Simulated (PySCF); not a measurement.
# C₆ coefficients of unlike pairs at UHF

Calculated with PySCF 2.14 from the dipole response of each species, C₆(A,B) = (3/π) ∫ α_A(iu) α_B(iu) du, in atomic units, from isotropic polarisabilities. For ions this is the dispersion term alone; charge-induced terms of lower order in 1/R come first.

```tsv
species	configuration	basis	relativity	α (bohr³)	C₆ (like pair)
Mo	[Kr] 4d5 5s1 (7S)	def2-QZVPPD with the def2 core potential (28 electrons) (7s5p4d3f2g)	core potential	105.2	1130
At²⁺	[Xe] 4f14 5d10 6s2 6p3 (4S)	aug-cc-pVQZ-PP with ECP60MDF (7s7p5d3f2g)	core potential	15.86	129.1
Xe	[Xe] (1S)	def2-TZVPPD with the def2 core potential (28 electrons) (7s6p4d2f)	core potential	26.79	282.9
V⁺	[Ar] 3d4 (5D)	aug-cc-pwCVTZ (10s9p7d4f3g)	none	11.29	41.47
```

Problem. Estimate C₆ for Xe with At²⁺.

Solution. The integral gives 189.5. The combination rule 2 C_A C_B / (C_A α_B/α_A + C_B α_A/α_B) gives 189.5 and the geometric mean 191.1.

No spin-orbit coupling is included, so At²⁺, close to jj coupling, stand for model states.

The other pairs:

```
    pair     C₆
  V⁺, Xe  107.4
  Xe, Mo  491.4
V⁺, At²⁺  72.53
  V⁺, Mo  190.9
At²⁺, Mo  313.5
```
